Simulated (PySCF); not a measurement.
# Bi(CH3)2F3: one run

Bi(CH3)2F3 (singlet). PySCF 2.14.0, RKS CAM-B3LYP, Bi def2-SVP with ECP60, C def2-SVP, H def2-SVP, F def2-SVP; non-relativistic Hamiltonian with scalar-relativistic core potentials where named; density fitting; no spin-orbit coupling. Purpose: singlet excitations, Tamm-Dancoff CAM-B3LYP.

```python
mol = gto.M(atom='''
Bi    -0.00000     0.00000    -0.00000
C      0.00000    -0.00000     2.23140
H     -0.77369     0.72755     2.50162
H     -0.24323    -1.03381     2.50162
H      1.01693     0.30626     2.50162
C     -0.00000     0.00000    -2.23140
H     -0.77369     0.72755    -2.50162
H      1.01693     0.30626    -2.50162
H     -0.24323    -1.03381    -2.50162
F      1.98818     0.57796    -0.00000
F     -1.49462     1.43283     0.00000
F     -0.49356    -2.01080     0.00000''',
    basis={'Bi': 'def2-SVP', 'C': 'def2-SVP', 'H': 'def2-SVP', 'F': 'def2-SVP'},
    ecp={'Bi': 'def2-SVP'},
    charge=0, spin=0)
mf = dft.RKS(mol, xc='CAMB3LYP')
mf.grids.atom_grid = (50, 194)
mf = mf.density_fit()  # fitting sets: Bi def2-universal-JKFIT, C def2-universal-JKFIT, H def2-universal-JKFIT, F def2-universal-JKFIT
mf.conv_tol = 1e-08; mf.max_cycle = 55
mf.kernel(dm0)  # dm0: converged density of the relaxed state
td = mf.TDA(); td.nstates = 8; td.kernel()
```

Run from Python with OMP_NUM_THREADS=2; the lines above give its settings. Where DIIS fails, smearing, a level shift and second-order steps follow.
It took 120 s on 2 threads of Arm Neoverse V2, on a shared host, from an already converged density.

(1) Where do the frontier levels lie, over both spins?

(2) What are the Mulliken charges and spins?

(3) Which singlet excitations follow (Tamm-Dancoff, 8 states)?

The geometry was relaxed with r2SCAN (Bi def2-SVP with ECP60, C def2-SVP, H def2-SVP, F def2-SVP).

Answers

(1) HOMO -10.00 eV, LUMO -1.77 eV. 

(2) 
```csv
atom,charge (e),spin (e)
Bi1,1.242,0.000
C2,-0.227,0.000
H3,0.106,0.000
H4,0.106,0.000
H5,0.106,0.000
C6,-0.227,0.000
H7,0.106,0.000
H8,0.106,0.000
H9,0.106,0.000
F10,-0.475,0.000
F11,-0.475,0.000
F12,-0.475,0.000
```

(3) 
```
state    eV  oscillator strength
    1  5.94               0.0000
    2  6.08               0.3739
    3  6.13               0.0000
    4  6.14               0.0000
    5  6.14               0.0000
    6  6.35               0.0106
    7  6.35               0.0105
    8  7.67               0.0581
```
